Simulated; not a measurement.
All-electron atom: Bi3+ in [Kr] 4d10 4f14 5s2 5p5 5d10 6s2 6p1 (not the ground configuration).

Method: Dirac Kohn-Sham, LDA (Slater exchange, Perdew-Wang correlation), spin-unpolarised, spherical densities, finite nucleus; open shells fill j = l - 1/2 first; Fermi nuclear charge, rms radius 5.5211 fm; computed with a radial shooting solver on a logarithmic mesh with Libxc functionals.

Energy parts (hartree):
total: -21558.3166
kinetic: 25173.9607
electron-nucleus: -54535.5394
Hartree: 8188.8347
exchange-correlation: -385.5726

Orbitals (lengths in bohr, moments of r in powers of bohr; r(max) is where P^2 peaks):
orbital,occ.,eigenvalue (hartree),<1/r>,<r^4>,r(max)
1s1/2,2,-3322.850,103.1,3.340e-07,0.009669
2s1/2,2,-597.7286,25.55,0.00004759,0.05646
2p1/2,2,-574.8151,25.53,0.00002792,0.04119
2p3/2,4,-489.6649,20.24,0.00004568,0.04903
3s1/2,2,-145.2893,9.366,0.001716,0.1589
3p1/2,2,-134.8391,9.285,0.001480,0.1478
3p3/2,4,-115.7781,7.899,0.002125,0.1637
3d3/2,4,-98.47497,7.802,0.001386,0.1268
3d5/2,6,-94.42979,7.496,0.001544,0.1312
4s1/2,2,-34.35941,3.987,0.03729,0.3565
4p1/2,2,-29.80309,3.880,0.03909,0.3537
4p3/2,4,-25.09498,3.398,0.05521,0.3857
4d3/2,4,-17.63844,3.205,0.06288,0.3763
4d5/2,6,-16.75907,3.097,0.06960,0.3860
4f5/2,6,-7.06939,2.769,0.1001,0.3393
4f7/2,8,-6.86702,2.728,0.1057,0.3437
5s1/2,2,-7.09204,1.682,0.8394,0.7696
5p1/2,2,-5.49336,1.564,1.104,0.8036
5p3/2,3,-4.56008,1.388,1.617,0.8789
5d3/2,4,-2.29466,1.126,3.942,1.004
5d5/2,6,-2.17469,1.087,4.479,1.033
5f5/2,0,-0.44859,0.4135,229.8,2.511
5f7/2,0,-0.44589,0.4080,237.6,2.546
6s1/2,2,-1.57842,0.6613,26.41,1.776
6p1/2,1,-1.18936,0.5737,45.56,2.000
6p3/2,0,-1.05996,0.5188,64.58,2.202
6d3/2,0,-0.60501,0.3755,236.1,3.006
6d5/2,0,-0.59150,0.3679,256.4,3.080
7s1/2,0,-0.59835,0.3142,487.8,3.927
7p1/2,0,-0.47982,0.2749,855.7,4.515
7p3/2,0,-0.44450,0.2556,1124,4.867

The highest occupied level is 6p1/2 at -32.364 eV. Summed over all electrons, <r^2> = 44.19 bohr^2, which gives a Langevin (diamagnetic) susceptibility term of -35 x 10^-6 cm^3/mol. The electron density at the nucleus is 2.957e+06 e/bohr^3.

The calculation behind this took 0.19 s of wall time on one thread (processor not recorded).
